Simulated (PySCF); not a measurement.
Family: non-alternant conjugated hydrocarbons. All species are isolated molecules in the gas phase. Each species was relaxed from one start; no search for lower structures was made at this level. Strings in code marks are SMILES.

These are ωB97X-D3(BJ)/def2-SVP // PBE-D3(BJ)/def2-SVP (PySCF) values and carry that method's errors. Excitations are Tamm–Dancoff values on a coarser integration grid. The basis has no diffuse functions, so Rydberg states are missing or too high.

| species | S1 oscillator strength | T1 excitation (TDA) (eV) |
|---|---|---|
| pentalene `C1=CC2=CC=CC2=C1` | 0.000 | 0.91 |
| azulene `c1ccc2cccc-2cc1` | 0.015 | [?] |
| calicene `C1=CC(=C2C=C2)C=C1` | [?] | 2.83 |
| sesquifulvalene `C1=CC=CC(=C2C=CC=C2)C=C1` | 0.015 | 1.65 |

Question: Some entries are withheld; supply them.

Answer: 
- azulene `c1ccc2cccc-2cc1`, T1 excitation (TDA) (eV): 2.06
- calicene `C1=CC(=C2C=C2)C=C1`, S1 oscillator strength: 0.043
